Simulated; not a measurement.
CH$_{6}$AlGaS (`[CH3][AlH][S][GaH2]`), relaxed with RKS PBE0-D4/def2-TZVP in the Gaussian-basis code of the program from a GFN2-xTB geometry. The force threshold is 0.005 eV/Å; the program also tests the step.

The species carries charge 0 and has multiplicity 1.

Start:

```xyz
10

C    -1.749   -0.981   -1.196
Al   -0.019   -0.295   -0.544
S     0.028    1.708    0.393
Ga    1.800    1.337    1.658
H    -1.676   -1.970   -1.656
H    -2.167   -0.302   -1.948
H    -2.495   -1.045   -0.395
H     1.384   -0.955   -0.635
H     2.413   -0.078    2.000
H     2.483    2.581    2.323
```

By how much does the energy fall, and how many steps does the optimiser take? (Best estimate.)

The program gave: 2.43 kcal/mol, in 42 steps, 5 of them rejected.

Which bonds change most? (An estimate is asked.)

The program gave: Al2–H8 from 1.553 to 1.585 Å; C1–Al2 from 1.972 to 1.945 Å; Al2–S3 from 2.212 to 2.189 Å; Ga4–H9 from 1.579 to 1.562 Å.

Give the relaxed structure. (Estimate.)

The program gave:
```xyz
10

C    -1.745   -0.910   -1.294
Al   -0.182   -0.473   -0.222
S     0.080    1.600    0.430
Ga    1.969    1.469    1.561
H    -1.446   -1.338   -2.256
H    -2.376   -0.041   -1.491
H    -2.357   -1.668   -0.793
H     0.902   -1.550    0.199
H     2.696    0.092    1.684
H     2.458    2.818    2.180
```

Wall-clock times of runs on this molecule (10 atoms): PBE0-D4/def2-TZVP vibrational analysis, 94 s; PBE0-D4/def2-TZVP relaxation, 98 s. They ran on 4 threads of AMD EPYC 9R14. The hosts were shared with other jobs. The program was a development build.
